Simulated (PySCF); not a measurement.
Molecule: `[SiH2-]Br`, [BrH2Si]-.

Bonds (- single, = double, # triple, : aromatic): Si1-Br2 2.435 Å. Si1 carries H3, H4. Formal charges: Si1 -1.

Total charge -1.

Geometry PBE0-D3(BJ)/def2-SVP throughout; GIAO in PySCF, gas phase, one conformer, non-relativistic; equivalent atoms averaged; basis pcSseg-2.

(1) How do the absolute shieldings σ depend on the functional? (ppm; last column core-seconds on shared hosts with different chips, so compare them loosely; the GGAs took longer than the global hybrids here, which isn't the general rule, and the cause wasn't traced)

(2) Which nucleus moves most, in ppm?

## Answers

(1) 
```csv
functional,kind,Si1,Br2,H3/H4,core-s
HF,Hartree–Fock,394.3,3077.8,26.81,2.8
LDA,LDA,311.6,3027.0,24.79,5
PBE,GGA,337.8,2999.8,25.53,5.8
BLYP,GGA,318.1,2976.0,25.81,5.4
BP86,GGA,334.1,2998.0,25.61,5.1
OPBE,GGA,374.1,2998.5,25.73,5.1
KT2,GGA,365.5,3020.0,25.58,5.3
KT3,GGA,371.4,2993.8,26.01,5.8
B97-D,GGA,343.9,2988.3,25.89,5.7
B3LYP,global hybrid,331.5,3009.2,26.00,4.2
PBE0,global hybrid,354.1,3035.4,25.83,4.2
mPW1PW91,global hybrid,351.3,3032.3,25.94,4.1
WP04,global hybrid,319.7,2968.0,27.13,3.5
B97-2,global hybrid,358.1,3021.7,26.03,3.4
BHandHLYP,global hybrid,351.7,3044.3,26.30,3.6
CAM-B3LYP,range-separated hybrid,331.7,3037.4,26.03,5.1
wB97X-D,range-separated hybrid,350.6,3034.6,26.04,4.9
LC-wPBE,range-separated hybrid,353.4,3067.5,26.21,6.6
```

(2) Br2 (bromine bonded to Si): from 2968.0 ppm with WP04 to 3077.8 ppm with HF. The smallest spread is 2.34 ppm, at H3/H4.

Relativistic effects, spin–orbit coupling among them, are left out; they matter for Br and for the light atoms bonded to it.
